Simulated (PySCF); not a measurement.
PySCF input (TPSSh/def2-TZVPD):

```python
from pyscf import gto, scf, dft

mol = gto.M(
    atom='''
    Si   -0.00185614   -0.01051912    1.30157599
    Br    1.05563279   -1.54255219   -0.27129398
    Br   -1.05489034    1.54675983   -0.24933642
    ''',
    basis='def2-tzvpd',
    charge=-1,
    spin=1,
    verbose=4,
)

mf = dft.UKS(mol, xc='tpssh').density_fit(auxbasis='def2-universal-jkfit')
mf.grids.level = 3
mf.conv_tol = 1e-9
mf.max_cycle = 100
mf.max_memory = 1500
mf.kernel()
if not mf.converged:
    mf = mf.newton()
    mf.kernel(mf.make_rdm1())
for _ in range(2):
    mo, _, stable, _ = mf.stability(return_status=True)
    if stable:
        break
    mf.kernel(mf.make_rdm1(mo, mf.mo_occ))
mf.analyze()
```

Output:

```
PySCF version 2.14.0

[INPUT] verbose = 4
[INPUT] num. atoms = 3
[INPUT] num. electrons = 85
[INPUT] charge = -1
[INPUT] spin (= nelec alpha-beta = 2S) = 1
[INPUT] symmetry False subgroup None
[INPUT] Mole.unit = angstrom
[INPUT] Symbol           X                Y                Z      unit          X                Y                Z       unit  Magmom
[INPUT]  1 Si    -0.001856140000  -0.010519120000   1.301575990000 AA   -0.003507596249  -0.019878255871   2.459622151410 Bohr   0.0
[INPUT]  2 Br     1.055632790000  -1.542552190000  -0.271293980000 AA    1.994856861211  -2.915001171948  -0.512671321443 Bohr   0.0
[INPUT]  3 Br    -1.054890340000   1.546759830000  -0.249336420000 AA   -1.993453834049   2.922952459179  -0.471177546680 Bohr   0.0

nuclear repulsion = 386.052001958082
number of shells = 53
number of NR pGTOs = 293
number of NR cGTOs = 157
basis = def2-tzvpd
ecp = {}

******** <class 'pyscf.df.df_jk.DFUKS'> ********
method = DFUKS
initial guess = minao
damping factor = 0
level_shift factor = 0
DIIS = <class 'pyscf.scf.diis.CDIIS'>
diis_start_cycle = 1
diis_space = 8
diis_damp = 0
SCF conv_tol = 1e-09
SCF conv_tol_grad = None
SCF max_cycles = 100
direct_scf = False
number electrons alpha = 43  beta = 42
XC library pyscf.dft.libxc version 7.1.2
    S. Lehtola, C. Steigemann, M. J. T. Oliveira, and M. A. L. Marques,  SoftwareX 7, 1–5 (2018)
XC functionals = tpssh
    V. N. Staroverov, G. E. Scuseria, J. Tao, and J. P. Perdew,  J. Chem. Phys. 119, 12129 (2003)
radial grids:
    Treutler-Ahlrichs [JCP 102, 346 (1995); DOI:10.1063/1.469408] (M4) radial grids

becke partition: Becke, JCP 88, 2547 (1988); DOI:10.1063/1.454033
pruning grids: <function nwchem_prune>
grids dens level: 3
symmetrized grids: False
atomic radii adjust function: <function treutler_atomic_radii_adjust>
small_rho_cutoff = 0
Set gradient conv threshold to 3.16228e-05
tot grids = 60032
******** <class 'pyscf.df.df.DF'> ********
auxbasis = def2-universal-jkfit
init E= -5435.55466987257
  alpha nocc = 43  HOMO = -0.125834964195572  LUMO = -0.0608692135633415
  beta  nocc = 42  HOMO = -0.262103982638513  LUMO = -0.125834964195569

WARN: HOMO -0.125834964195572 >= LUMO -0.125834964195569

cycle= 1 E= -5437.7404953227  delta_E= -2.19  |g|= 0.318  |ddm|= 1.24
  alpha nocc = 43  HOMO = 0.0253289369093181  LUMO = 0.127557705054249
[...]
  beta  nocc = 42  HOMO = -0.0670352607515525  LUMO = 0.0948928758274228
  HOMO = 0.0130071477522  LUMO = 0.0948928758274  gap/eV = 2.22822
Extra cycle  E= -5437.77425671478  delta_E= -2.09e-11  |g|= 8.34e-06  |ddm|= 1.7e-05
converged SCF energy = -5437.77425671478  <S^2> = 0.76057443  2S+1 = 2.0105466
uhf_internal: lowest eigs of H = [0.13871203 0.14751336 0.196241  ]
<class 'pyscf.df.df_jk.DFUKS'> wavefunction is stable in the internal stability analysis
**** SCF Summaries ****
Total Energy =                       -5437.774256714775220
Nuclear Repulsion Energy =             386.052001958082485
One-electron Energy =                -8352.914167909895696
Two-electron Energy =                 2529.087909237037820
Two-electron Coulomb Energy =         2732.641646705731091
DFT Exchange-Correlation Energy =     -203.553737468693384
HOMO-LUMO gap [eV] =                     2.228224156183403
**** MO energy ****
                             alpha | beta                alpha | beta
MO #1   energy= -482.365436390371  | -482.365317069089  occ= 1 | 1
MO #2   energy= -482.365436021871  | -482.365316700855  occ= 1 | 1
MO #3   energy= -65.8398282709074  | -65.8367631927228  occ= 1 | 1
MO #4   energy= -62.0793526913176  | -62.0792952186141  occ= 1 | 1
MO #5   energy= -62.0793516293961  | -62.0792941612404  occ= 1 | 1
MO #6   energy= -55.8645142058706  | -55.8644679526021  occ= 1 | 1
MO #7   energy= -55.8645107317187  | -55.8644644779719  occ= 1 | 1
MO #8   energy= -55.8629801339649  | -55.8628816248076  occ= 1 | 1
MO #9   energy= -55.8629797386563  | -55.8628789819767  occ= 1 | 1
MO #10  energy= -55.8629178270256  | -55.862715475123   occ= 1 | 1
MO #11  energy= -55.8629151835524  | -55.8627150790295  occ= 1 | 1
MO #12  energy= -8.42566046289957  | -8.42547925775749  occ= 1 | 1
MO #13  energy= -8.42565940007576  | -8.42547826838774  occ= 1 | 1
MO #14  energy= -6.24307390838991  | -6.24299215934939  occ= 1 | 1
MO #15  energy= -6.24307360274111  | -6.24299183124476  occ= 1 | 1
MO #16  energy= -6.23824491616825  | -6.23810770632103  occ= 1 | 1
MO #17  energy= -6.23824411217091  | -6.23810741880309  occ= 1 | 1
MO #18  energy= -6.23817761956128  | -6.23775721708824  occ= 1 | 1
MO #19  energy= -6.23817731785555  | -6.23775641174009  occ= 1 | 1
MO #20  energy= -5.06266585231549  | -5.0597336511741   occ= 1 | 1
MO #21  energy= -3.41096518880904  | -3.40935747394074  occ= 1 | 1
MO #22  energy= -3.40984955203109  | -3.40767710362571  occ= 1 | 1
MO #23  energy= -3.40902148952929  | -3.39989278152465  occ= 1 | 1
MO #24  energy= -2.36732880988169  | -2.36720101438593  occ= 1 | 1
MO #25  energy= -2.36732635040254  | -2.36719864063034  occ= 1 | 1
MO #26  energy= -2.3659631410147   | -2.36587023943912  occ= 1 | 1
MO #27  energy= -2.36595967213953  | -2.36587002922616  occ= 1 | 1
MO #28  energy= -2.3659152968932   | -2.36560198847966  occ= 1 | 1
MO #29  energy= -2.36591511562049  | -2.36559842644496  occ= 1 | 1
MO #30  energy= -2.36216413407301  | -2.36184328290576  occ= 1 | 1
MO #31  energy= -2.36216339231527  | -2.36184155653907  occ= 1 | 1
MO #32  energy= -2.36216187781589  | -2.36183901159949  occ= 1 | 1
MO #33  energy= -2.36216114329447  | -2.36183733989448  occ= 1 | 1
MO #34  energy= -0.561762547612309 | -0.559528576367345 occ= 1 | 1
MO #35  energy= -0.54988152070942  | -0.548291642350032 occ= 1 | 1
MO #36  energy= -0.276298171578121 | -0.25527776841642  occ= 1 | 1
MO #37  energy= -0.159579373201609 | -0.157641692072602 occ= 1 | 1
MO #38  energy= -0.131076378063718 | -0.128807837469948 occ= 1 | 1
MO #39  energy= -0.12805669914781  | -0.118389594562618 occ= 1 | 1
MO #40  energy= -0.108857796070776 | -0.104520497942115 occ= 1 | 1
MO #41  energy= -0.0979372518552282 | -0.0975077710363757 occ= 1 | 1
MO #42  energy= -0.0788282381989767 | -0.0670352607515525 occ= 1 | 1
MO #43  energy= 0.0130071477522087 | 0.0948928758274228 occ= 1 | 0
MO #44  energy= 0.111712434348459  | 0.11606056983205   occ= 0 | 0
MO #45  energy= 0.115221848922013  | 0.117662118275187  occ= 0 | 0
MO #46  energy= 0.12822531671975   | 0.133836873080536  occ= 0 | 0
MO #47  energy= 0.144981849436436  | 0.147977400585618  occ= 0 | 0
MO #48  energy= 0.149790042065255  | 0.153867773707637  occ= 0 | 0
MO #49  energy= 0.153732871586913  | 0.155022158051674  occ= 0 | 0
MO #50  energy= 0.162152886955599  | 0.163298628353924  occ= 0 | 0
MO #51  energy= 0.16377868112752   | 0.164335360529977  occ= 0 | 0
MO #52  energy= 0.178903273380659  | 0.187411477761211  occ= 0 | 0
MO #53  energy= 0.221431086160609  | 0.224219883363061  occ= 0 | 0
MO #54  energy= 0.226994223533756  | 0.237363803240381  occ= 0 | 0
MO #55  energy= 0.248406061003361  | 0.253300865082708  occ= 0 | 0
MO #56  energy= 0.251632755604193  | 0.257130499444238  occ= 0 | 0
MO #57  energy= 0.253593265851203  | 0.259431717319468  occ= 0 | 0
MO #58  energy= 0.284091112343717  | 0.285058095810376  occ= 0 | 0
MO #59  energy= 0.284736164720882  | 0.289169179839449  occ= 0 | 0
MO #60  energy= 0.288292710649593  | 0.290055105189857  occ= 0 | 0
MO #61  energy= 0.304986877421813  | 0.306003037577316  occ= 0 | 0
MO #62  energy= 0.310055022070204  | 0.31313718454084   occ= 0 | 0
MO #63  energy= 0.311710941510607  | 0.321774815150473  occ= 0 | 0
MO #64  energy= 0.317319539395641  | 0.32182652110927   occ= 0 | 0
MO #65  energy= 0.333938127789468  | 0.334309632343402  occ= 0 | 0
MO #66  energy= 0.34022251147866   | 0.342994731881111  occ= 0 | 0
MO #67  energy= 0.343235534198939  | 0.346211099112611  occ= 0 | 0
MO #68  energy= 0.346845869919641  | 0.349999921448315  occ= 0 | 0
MO #69  energy= 0.353449544723191  | 0.353781251727907  occ= 0 | 0
MO #70  energy= 0.415486467821054  | 0.437753494896755  occ= 0 | 0
MO #71  energy= 0.457911502690979  | 0.475272816860789  occ= 0 | 0
MO #72  energy= 0.466346543276407  | 0.484149822850293  occ= 0 | 0
MO #73  energy= 0.471596387461283  | 0.485543109982445  occ= 0 | 0
MO #74  energy= 0.472772110920461  | 0.486546827813937  occ= 0 | 0
MO #75  energy= 0.482512925750862  | 0.493168421042688  occ= 0 | 0
MO #76  energy= 0.493069462580982  | 0.499290596937071  occ= 0 | 0
MO #77  energy= 0.561807683558944  | 0.563121245540703  occ= 0 | 0
MO #78  energy= 0.562153998273756  | 0.564937685972388  occ= 0 | 0
MO #79  energy= 0.568876046606182  | 0.573103938592077  occ= 0 | 0
MO #80  energy= 0.570655415597697  | 0.575610383621145  occ= 0 | 0
MO #81  energy= 0.602284540587727  | 0.604596271301738  occ= 0 | 0
MO #82  energy= 0.610976535154354  | 0.613531251118436  occ= 0 | 0
MO #83  energy= 0.615797892105002  | 0.617253833995774  occ= 0 | 0
MO #84  energy= 0.622255404215413  | 0.623872561294033  occ= 0 | 0
MO #85  energy= 0.627633920793937  | 0.628846256520546  occ= 0 | 0
MO #86  energy= 0.636961781656988  | 0.637766752607239  occ= 0 | 0
MO #87  energy= 0.643119462107516  | 0.655612690105514  occ= 0 | 0
MO #88  energy= 0.659114147313167  | 0.672748299181301  occ= 0 | 0
MO #89  energy= 0.684397099619869  | 0.696811411683335  occ= 0 | 0
MO #90  energy= 0.692951143339956  | 0.70294098556891   occ= 0 | 0
MO #91  energy= 0.70957018640437   | 0.714698162507791  occ= 0 | 0
MO #92  energy= 0.731907421369757  | 0.735410937506003  occ= 0 | 0
MO #93  energy= 0.750757134152803  | 0.752486789679326  occ= 0 | 0
MO #94  energy= 0.788357290191501  | 0.789947817572228  occ= 0 | 0
MO #95  energy= 1.128419716403     | 1.13969171066257   occ= 0 | 0
MO #96  energy= 1.1394041700047    | 1.1501975061403    occ= 0 | 0
MO #97  energy= 1.16555992919122   | 1.18637702844377   occ= 0 | 0
MO #98  energy= 1.18902965811637   | 1.20204529771694   occ= 0 | 0
MO #99  energy= 1.19540461474194   | 1.20805161125138   occ= 0 | 0
MO #100 energy= 1.19871201901672   | 1.21405401672895   occ= 0 | 0
MO #101 energy= 1.2034528951336    | 1.22571724136604   occ= 0 | 0
MO #102 energy= 1.21754686800585   | 1.23953075485412   occ= 0 | 0
MO #103 energy= 1.24023549492579   | 1.24871721077212   occ= 0 | 0
MO #104 energy= 1.28250052227921   | 1.30430014857386   occ= 0 | 0
[...]
```
